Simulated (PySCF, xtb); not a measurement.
Ga(OH)3(OH2) (GaH₅O₄), SMILES O.[OH][Ga]([OH])[OH] (of its parts, which are bonded in the computed structure), neutral, multiplicity 1. The values are those of a single conformer.

Harmonic wavenumbers (cm⁻¹) from GFN2-xTB run with xtb at its own minimum, in rising order: 63, 108, 141, 163, 167, 195, 221, 248, 291, 312, 414, 480, 489, 542, 554, 631, 648, 663, 1433, 3499, 3522, 3669, 3672, 3690.

Problem. What does PBE-D3(BJ)/def2-SVP in PySCF 2.14.0 give at its own minimum? (An estimate is asked for; the answer gives what the named calculation found.)

Solution. 65, 131, 159, 172, 212, 240, 260, 277, 318, 451, 600, 622, 657, 696, 776, 804, 820, 845, 1581, 3378, 3658, 3739, 3743, 3748. Paired by order, the mean absolute difference is 99 cm⁻¹ and the zero-point energies are 36.9 and 40.0 kcal/mol.
